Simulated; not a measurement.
Db II, 104 electrons, occupied as [Rn] 5f14 6d2 7s2.

Method: Dirac Kohn-Sham, exchange-only LDA, spin-unpolarised, spherical densities, finite nucleus; open shells are shared between the two j in proportion to 2j + 1; Fermi nuclear charge, rms radius 5.96 fm (estimated from 0.836 A^(1/3) + 0.57 fm); computed with a radial shooting solver on a logarithmic mesh with Libxc functionals.

Energy parts (eV):
part                   energy
total             -1079978.18
kinetic            1444109.55
electron-nucleus  -2900995.83
Hartree             392858.58
exchange            -15950.49

Orbitals (lengths in bohr, moments of r in powers of bohr; r(max) is where P^2 peaks):
| orbital | occ. | eigenvalue (eV) | <r> | r(max) | <r^4> | <r^2> |
|---|---|---|---|---|---|---|
| 1s1/2 | 2 | -160966.8 | 0.01107 | 0.006225 | 9.366e-08 | 0.0001761 |
| 2s1/2 | 2 | -31721.21 | 0.04550 | 0.03913 | 0.00001176 | 0.002531 |
| 2p1/2 | 2 | -30809.89 | 0.03593 | 0.02655 | 6.352e-06 | 0.001675 |
| 2p3/2 | 4 | -23246.63 | 0.04810 | 0.03735 | 0.00001577 | 0.002826 |
| 3s1/2 | 2 | -8338.339 | 0.1196 | 0.1116 | 0.0004192 | 0.01654 |
| 3p1/2 | 2 | -7902.600 | 0.1112 | 0.1022 | 0.0003438 | 0.01458 |
| 3p3/2 | 4 | -6101.371 | 0.1329 | 0.1233 | 0.0006631 | 0.02057 |
| 3d3/2 | 4 | -5414.584 | 0.1136 | 0.09368 | 0.0004050 | 0.01517 |
| 3d5/2 | 6 | -5082.776 | 0.1197 | 0.09903 | 0.0004824 | 0.01671 |
| 4s1/2 | 2 | -2289.607 | 0.2572 | 0.2472 | 0.008023 | 0.07488 |
| 4p1/2 | 2 | -2081.864 | 0.2532 | 0.2417 | 0.007854 | 0.07324 |
| 4p3/2 | 4 | -1582.127 | 0.2939 | 0.2811 | 0.01395 | 0.09818 |
| 4d3/2 | 4 | -1255.216 | 0.2863 | 0.2672 | 0.01359 | 0.09442 |
| 4d5/2 | 6 | -1169.361 | 0.2976 | 0.2778 | 0.01572 | 0.1018 |
| 4f5/2 | 6 | -738.3884 | 0.2782 | 0.2294 | 0.01375 | 0.08967 |
| 4f7/2 | 8 | -713.8643 | 0.2835 | 0.2339 | 0.01472 | 0.09298 |
| 5s1/2 | 2 | -554.3637 | 0.5159 | 0.4974 | 0.1238 | 0.2980 |
| 5p1/2 | 2 | -465.2368 | 0.5279 | 0.5046 | 0.1392 | 0.3135 |
| 5p3/2 | 4 | -329.3312 | 0.6120 | 0.5815 | 0.2513 | 0.4207 |
| 5d3/2 | 4 | -199.0558 | 0.6598 | 0.6088 | 0.3642 | 0.4944 |
| 5d5/2 | 6 | -179.2711 | 0.6874 | 0.6321 | 0.4301 | 0.5366 |
| 6s1/2 | 2 | -90.7075 | 1.114 | 1.025 | 2.747 | 1.385 |
| 6p1/2 | 2 | -62.3491 | 1.219 | 1.095 | 4.128 | 1.671 |
| 6p3/2 | 4 | -39.5468 | 1.486 | 1.310 | 9.333 | 2.487 |
| 5f5/2 | 6 | -32.2568 | 0.8892 | 0.7165 | 1.711 | 0.9442 |
| 5f7/2 | 8 | -28.9192 | 0.9160 | 0.7319 | 1.973 | 1.005 |
| 7s1/2 | 2 | -12.5265 | 2.928 | 2.553 | 139.3 | 9.629 |
| 6d3/2 | 0.8 | -10.5293 | 2.219 | 1.732 | 60.34 | 5.777 |
| 6d5/2 | 1.2 | -9.2016 | 2.390 | 1.850 | 82.15 | 6.715 |
| 7p1/2 | 0 | -7.5110 | 3.612 | 3.082 | 339.2 | 14.76 |
| 7p3/2 | 0 | -5.5439 | 4.409 | 3.797 | 743.1 | 21.95 |
| 6f5/2 | 0 | -0.9194 | 15.23 | 13.36 | 113100 | 265.9 |
| 6f7/2 | 0 | -0.9190 | 15.25 | 13.38 | 113500 | 266.4 |

The highest occupied level is 6d5/2 at -9.202 eV. For comparison, the ionisation energy in NIST's Atomic Spectra Database is 14 eV (theoretical). In exact Kohn-Sham theory the highest level is minus the ionisation energy, but local and semilocal functionals leave it too shallow, through self-interaction and a potential that decays too fast; potentials with the right tail come closer.

Beside tabulated values, note that spin-unpolarised runs miss the spin-polarisation part of the exchange energy of open shells.

Time and hardware: the calculation behind this needed 0.22 s of wall time on one thread (processor not recorded).
